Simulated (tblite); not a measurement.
Record of a relaxation.

Compound: C6H9NSeSi.
Numbering: `[CH3:1][C:2]#[C:3][CH2:4][Si@:5]([CH3:6])([SeH:7])[C:8]#[N:9]` (hydrogens: H10, H11, H12 on C1; H13, H14 on C4; H15, H16, H17 on C6; H18 on Se7)

Computed with GFN2-xTB (tblite), gas phase: L-BFGS steps from a force-field or distance-geometry start until the largest atomic force falls under 0.01 eV/Å. 7 of its 185 geometries are shown.

Step 0: E = -684.1035 eV, largest atomic force 2.328 eV/Å
```
atom  x, y, z in Å  |  force x, y, z in eV/Å
C1      3.532    0.926    0.534   -0.712  -1.409  -0.004
C2      2.260    0.181    0.339   -0.189  -0.290   0.052
C3      1.237   -0.456    0.217    0.916   0.113  -0.092
C4     -0.005   -1.213    0.028    1.647  -1.260   1.059
Si5    -1.379   -0.029   -0.253   -1.148   0.156  -0.985
C6     -2.959   -1.050   -0.107   -0.319  -0.397  -0.115
Se7    -1.388    0.734   -2.422    0.643   0.826  -0.396
C8     -1.354    1.337    0.951    0.048   0.400   0.260
N9     -1.338    2.198    1.696    0.009   0.583   0.514
H10     4.213    0.298    1.169   -0.627   0.709  -0.349
H11     3.271    1.874    1.010    0.444  -0.141  -0.218
H12     4.012    1.013   -0.451   -0.171   0.372   0.388
H13    -0.182   -1.833    0.972    0.228   0.607  -1.161
H14     0.060   -1.905   -0.846    0.216   0.362   0.641
H15    -3.737   -0.665   -0.793    0.245  -0.261   0.647
H16    -3.311   -1.093    0.946    0.024  -0.062  -0.946
H17    -2.680   -2.066   -0.460   -0.500   0.502   0.377
H18    -0.260    1.753   -2.542   -0.755  -0.807   0.327
```

Step 31: E = -684.5829 eV, largest atomic force 0.069 eV/Å
```
atom  x, y, z in Å  |  force x, y, z in eV/Å
C1      3.556    0.916    0.527   -0.020   0.006  -0.005
C2      2.326    0.178    0.335   -0.002   0.001  -0.015
C3      1.314   -0.444    0.180   -0.019  -0.005   0.006
C4      0.096   -1.208    0.018    0.015  -0.003   0.002
Si5    -1.443   -0.111   -0.326    0.007  -0.020   0.025
C6     -3.073   -1.072   -0.137    0.007   0.020   0.003
Se7    -1.426    0.855   -2.427   -0.040  -0.038  -0.039
C8     -1.383    1.315    0.893    0.002  -0.014   0.002
N9     -1.323    2.203    1.613   -0.008   0.008   0.019
H10     4.230    0.358    1.176   -0.012   0.001  -0.008
H11     3.337    1.878    0.988    0.016   0.018  -0.004
H12     4.046    1.082   -0.432   -0.001   0.010   0.005
H13    -0.077   -1.782    0.931   -0.001  -0.019  -0.017
H14     0.232   -1.919   -0.802   -0.028   0.004   0.008
H15    -3.857   -0.617   -0.735    0.007   0.010   0.005
H16    -3.402   -1.081    0.897   -0.001  -0.010  -0.008
H17    -2.963   -2.103   -0.464    0.013   0.030  -0.005
H18    -0.196    1.560   -2.247    0.064   0.001   0.026
```

Step 61: E = -684.6046 eV, largest atomic force 0.070 eV/Å
```
atom  x, y, z in Å  |  force x, y, z in eV/Å
C1      3.479    1.000    0.456    0.009   0.007  -0.006
C2      2.289    0.190    0.302    0.010   0.037  -0.002
C3      1.305   -0.484    0.183    0.006   0.041   0.008
C4      0.093   -1.258    0.032   -0.018   0.010  -0.017
Si5    -1.428   -0.124   -0.265   -0.038  -0.010  -0.006
C6     -3.114   -0.995   -0.149    0.024   0.002  -0.002
Se7    -1.179    0.834   -2.357   -0.020   0.020   0.021
C8     -1.399    1.264    0.997    0.010   0.023   0.028
N9     -1.390    2.128    1.748    0.009  -0.019  -0.005
H10     4.200    0.498    1.102   -0.046   0.004  -0.011
H11     3.213    1.960    0.901    0.021  -0.041  -0.023
H12     3.943    1.173   -0.516   -0.021   0.005   0.024
H13    -0.050   -1.881    0.915   -0.022  -0.010   0.045
H14     0.199   -1.918   -0.831    0.016  -0.068  -0.008
H15    -3.889   -0.396   -0.620    0.045  -0.014  -0.005
H16    -3.404   -1.156    0.886    0.031   0.001  -0.026
H17    -3.088   -1.962   -0.645   -0.014   0.027  -0.008
H18     0.209    1.131   -2.150   -0.003  -0.015  -0.008
```

Step 92: E = -684.6179 eV, largest atomic force 0.019 eV/Å
```
atom  x, y, z in Å  |  force x, y, z in eV/Å
C1      3.430    1.049    0.394    0.004  -0.006   0.001
C2      2.252    0.221    0.260    0.006   0.015   0.008
C3      1.290   -0.491    0.182   -0.011   0.005   0.002
C4      0.076   -1.273    0.096    0.006  -0.005   0.017
Si5    -1.417   -0.116   -0.241    0.013   0.007  -0.012
C6     -3.116   -0.958   -0.217    0.004   0.003  -0.005
Se7    -1.084    0.902   -2.286    0.010   0.007   0.001
C8     -1.367    1.202    1.095    0.004   0.010  -0.004
N9     -1.319    2.015    1.899   -0.010  -0.006   0.000
H10     4.156    0.561    1.043    0.008   0.001  -0.008
H11     3.155    2.008    0.833   -0.005  -0.007  -0.011
H12     3.887    1.223   -0.580   -0.009  -0.010  -0.004
H13    -0.070   -1.811    1.034    0.002  -0.017   0.007
H14     0.167   -2.012   -0.704    0.006   0.007   0.006
H15    -3.879   -0.278   -0.584   -0.002   0.005  -0.003
H16    -3.392   -1.261    0.788   -0.004  -0.007   0.010
H17    -3.123   -1.839   -0.851   -0.008  -0.009  -0.013
H18     0.346    0.864   -2.170   -0.013   0.007   0.009
```

Step 123: E = -684.6248 eV, largest atomic force 0.063 eV/Å
```
atom  x, y, z in Å  |  force x, y, z in eV/Å
C1      3.438    1.037    0.277   -0.033   0.004  -0.028
C2      2.252    0.209    0.257    0.019  -0.022   0.029
C3      1.291   -0.509    0.256   -0.014  -0.004  -0.011
C4      0.072   -1.287    0.234    0.011   0.044   0.001
Si5    -1.404   -0.139   -0.201   -0.010   0.031  -0.016
C6     -3.110   -0.960   -0.311   -0.005  -0.016   0.011
Se7    -0.973    0.917   -2.209    0.026   0.001   0.017
C8     -1.450    1.172    1.145   -0.013  -0.050  -0.036
N9     -1.472    1.977    1.958    0.002   0.031   0.029
H10     4.210    0.589    0.903   -0.036  -0.011  -0.010
H11     3.191    2.023    0.670   -0.002   0.005   0.026
H12     3.823    1.150   -0.735    0.052   0.003  -0.032
H13    -0.080   -1.745    1.213   -0.009  -0.018  -0.003
H14     0.157   -2.087   -0.505    0.015   0.005   0.015
H15    -3.859   -0.214   -0.560   -0.013  -0.010   0.000
H16    -3.394   -1.420    0.630   -0.006   0.004   0.013
H17    -3.135   -1.725   -1.082    0.024   0.011  -0.007
H18     0.435    1.019   -1.950   -0.008  -0.006   0.001
```

Step 153: E = -684.6302 eV, largest atomic force 0.026 eV/Å
```
atom  x, y, z in Å  |  force x, y, z in eV/Å
C1      3.466    0.993    0.175    0.004   0.001   0.003
C2      2.254    0.206    0.221   -0.001  -0.009   0.001
C3      1.273   -0.482    0.288    0.012   0.012   0.004
C4      0.037   -1.228    0.324   -0.002  -0.001  -0.002
Si5    -1.431   -0.094   -0.175    0.008   0.007  -0.001
C6     -3.084   -1.002   -0.380    0.005   0.015   0.002
Se7    -0.881    1.020   -2.119   -0.016  -0.006   0.019
C8     -1.571    1.181    1.198   -0.005   0.009   0.009
N9     -1.624    1.969    2.026   -0.015  -0.017  -0.012
H10     4.233    0.537    0.800    0.005  -0.004  -0.010
H11     3.267    2.000    0.542   -0.001   0.003  -0.008
H12     3.833    1.055   -0.850    0.006   0.001   0.011
H13    -0.121   -1.623    1.330    0.007  -0.002  -0.008
H14     0.105   -2.075   -0.363   -0.001  -0.003   0.007
H15    -3.882   -0.294   -0.586    0.001  -0.003  -0.007
H16    -3.347   -1.551    0.518   -0.008   0.001   0.000
H17    -3.040   -1.703   -1.208   -0.003   0.002  -0.001
H18     0.505    1.099   -1.755    0.003  -0.006  -0.008
```

Step 184: E = -684.6342 eV, largest atomic force 0.008 eV/Å
```
atom  x, y, z in Å  |  force x, y, z in eV/Å
C1      3.532    0.935    0.069   -0.001   0.000   0.000
C2      2.289    0.204    0.187   -0.003  -0.002  -0.002
C3      1.282   -0.436    0.317    0.004   0.002   0.000
C4      0.031   -1.150    0.423    0.005  -0.003   0.003
Si5    -1.450   -0.052   -0.121    0.000   0.006  -0.005
C6     -3.048   -1.020   -0.453   -0.001  -0.002   0.000
Se7    -0.857    1.147   -1.997    0.001  -0.001   0.006
C8     -1.763    1.153    1.285   -0.003   0.000  -0.001
N9     -1.951    1.893    2.138    0.003  -0.002  -0.001
H10     4.297    0.473    0.692    0.000   0.003   0.000
H11     3.388    1.966    0.391    0.000   0.000   0.000
H12     3.871    0.931   -0.967   -0.001  -0.001  -0.002
H13    -0.113   -1.474    1.456   -0.002   0.000   0.002
H14     0.076   -2.044   -0.203   -0.003   0.000  -0.004
H15    -3.864   -0.338   -0.676    0.006   0.001  -0.002
H16    -3.337   -1.616    0.406   -0.006  -0.001   0.002
H17    -2.929   -1.684   -1.304    0.000  -0.002   0.002
H18     0.537    1.119   -1.654    0.002   0.001   0.000
```

**Question.** Summarise the path.

**Answer.** The energy falls by 51.20 kJ/mol from step 0 to step 184; nine tenths of that is first reached at step 28. It falls at every step. The largest force goes from 2.328 to 0.008 eV/Å. Among the bonds Se7–H18 changes most, from 1.525 to 1.436 Å; the atoms move by 0.638 Å rms after alignment.

The cost below is that of the whole relaxation. Time: 1.8 s wall. Hardware: one thread, Arm Neoverse V1 (aarch64), no GPU (shared host).
